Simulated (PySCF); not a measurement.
## Finite-field polarisability of At⁻ (astatine, charge -1)

[Rn], closed-shell 1S. Calculation: PySCF 2.14, in aug-cc-pwCVTZ-PP with ECP60MDF (8s7p6d4f1g, 96 functions); scalar relativity through the core potential. Frozen: 5s2 5p6 5d10. Energy changes in a uniform field (μhartree):

```tsv
axis	F (au)	HF	MP2	CCSD	CCSD(T)
x	0.0017	-100.597	-107.424	-107.133	-108.942
x	0.0034	-402.572	-429.911	-428.757	-436.005
```

(1) Derive α along x at CCSD(T) from the two fields.

(2) And the mean polarisability at each level?

The polarisability of an anion needs two sets of diffuse s and p functions; this basis lacks them, so these values show the method and not the converged property.

Results:

(1) With ΔE = −αF²/2 − γF⁴/24, α = −(16 ΔE(F) − ΔE(2F))/(6F²) = 75.38 bohr³.

(2) HF 69.61, MP2 74.33, CCSD 74.13, CCSD(T) 75.38 bohr³.
